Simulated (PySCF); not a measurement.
H₆Al₂O₂, singlet, geometry from GFN2-xTB (such geometries of metal compounds can be far from the true shape).

Input for PySCF:
```python
from pyscf import gto, scf, dft

mol = gto.Mole()
mol.atom = '''
    Al    1.368479    0.159659    0.003086
    Al   -1.368479   -0.159659   -0.003086
    O    -0.140818    1.207089   -0.005295
    H    -0.251657    2.157200   -0.009463
    H     2.064099    0.246815    1.372003
    H     2.071565    0.235690   -1.362675
    O     0.140818   -1.207089    0.005295
    H     0.251657   -2.157200    0.009463
    H    -2.071565   -0.235690    1.362675
    H    -2.064099   -0.246815   -1.372003
'''
mol.basis = 'sto-3g'
mol.charge = 0
mol.spin = 0
mol.verbose = 4
mol.build()

mf = dft.RKS(mol)
mf.xc = 'wb97x'
mf.kernel()
```

### Question
What is the computed total energy (WB97X/STO-3G (PySCF))?

### Answer
-631.0931 Eh

### Question
Give the dipole moment at the level WB97X/STO-3G.

### Answer
0.00 D

### Question
What Mulliken (on the basis functions themselves) charges in atom order does WB97X/STO-3G give?

### Answer
Al1 0.82, Al2 0.82, O3 -0.49, H4 0.22, H5 -0.27, H6 -0.27, O7 -0.49, H8 0.22, H9 -0.27, H10 -0.27

### Question
Estimate the nuclear repulsion energy that WB97X/STO-3G returns for this input.

### Answer
228.0292 Eh

### Question
What is the computed number of basis functions (WB97X/STO-3G)?

### Answer
34
